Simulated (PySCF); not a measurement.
These 2 structures share the formula C7H8F2. Computed with PBE0-D3(BJ)/def2-SVP geometry optimisation, gas phase in PySCF 2.14.0. One conformer each; no zero-point energy, no entropy. No frequencies were run at this level. Point groups hold within 0.08 Å.

Problem. Rank from lowest to highest electronic energy at this level (kJ/mol).
A. `[F:1][CH:2]([F:3])[C@:4]12[CH2:5][C@@H:6]3[C@H:7]([CH2:8]1)[C@H:9]23` with F1–C2–C4–C5 -54°
B. `[CH3:1][C@@H:2]1[CH:3]=[CH:4][C:5]([CH:6]([F:7])[F:8])=[CH:9]1` with C4–C5–C6–F7 171°

Solution. B (0.0), A (118.8).

As drawn, the lower has a C=C bond outside aromatic rings, which the higher lacks; the higher has a three-membered ring, a four-membered ring and a quaternary carbon, which the lower lacks.

```tsv
SMILES	E (Eh)	E rel (kJ/mol)	dipole (D)	point group	A, B, C (MHz)
C[C@@H]1C=CC(C(F)F)=C1	-470.36533	0.0	2.54	C1	3610, 998.9, 823.0
FC(F)[C@]12C[C@@H]3[C@H](C1)[C@@H]32	-470.32010	118.8	1.82	Cs	3179, 1433, 1214
```

Timing: of two timed runs behind this (PBE0-D3(BJ)/def2-SVP geometry optimisation; inputs of 17 atoms), the shorter took 2 min of wall time and the longer 4.9 min, on one thread (processor not recorded).
